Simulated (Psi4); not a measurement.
Here is a job for Psi4.
```
memory 2 GB

molecule mol {
0 2
F    -1.100516   -0.213408   -0.061717
C     0.010213    0.450670    0.226296
F     1.090794   -0.252782   -0.082197
H     0.026219    1.491692   -0.062547
}

set {
  basis 6-31g
  reference uks
}

energy('r2scan')
print_variables()
```

Question: What does this run give for the <S^2>, nuclear repulsion energy, number of basis functions?

Answer: 
| Quantity | Result |
|---|---|
| <S^2> | 0.752 |
| nuclear repulsion energy | 70.2637 Eh |
| number of basis functions | 29 |

These values belong to the state on which the SCF converged, which isn't shown to be the lowest.
